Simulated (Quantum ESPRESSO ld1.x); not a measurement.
Am XLI, 55 electrons, occupied as [Kr] 4d10 4f9. Method: scalar-relativistic Kohn-Sham, LDA (Slater exchange, VWN5 correlation), spin-polarised, spherical densities, point nucleus; open shells are filled with parallel spins first; computed with ld1.x of Quantum ESPRESSO 7.5.

Normalised radial functions P(r) = r R(r), r in bohr:

```
   r/bohr * 4s up, o 4f up (the largest magnitude, 2.13, reaches the edge; | marks zero, & curves that meet)
0.0009626                             o   *
 0.001224                             o    *
 0.001556                             o    *
 0.001993                             o     *
 0.002534                             o      *
 0.003222                             o      *
 0.004095                             o       *
 0.005206                             o       *
 0.006619                             o      *
 0.008414                             o     *
   0.0107                             o   *
   0.0136                             o*
  0.01729                          *  o
  0.02197                      *      o
  0.02816                  *          o
   0.0358                 *           |o
  0.04551                    *        |o
  0.05785                           * | o
  0.07354                             |   o   *
  0.09349                             |      o        *
   0.1189                             |           o   *
   0.1511                             |    *           o
   0.1921                 *           |                     o
   0.2442    *                        |                       o
   0.3129  *                          |                      o
   0.3978          *                  |                 o
   0.5057                     *       |         o
   0.6428                           * |    o
   0.8172                             *o
    1.039                             &
```

4s up: eigenvalue -2980.1 eV, 3 radial nodes at r = 0.0145, 0.0610, 0.164 bohr, <r> = 0.296 bohr, 90 % of the charge inside 0.421 bohr. 4f up: eigenvalue -1838.0 eV, 0 radial nodes, <r> = 0.303 bohr, 90 % of the charge inside 0.456 bohr.

Timing: the run behind this took 0.9 s (wall time) on one thread (processor not recorded).
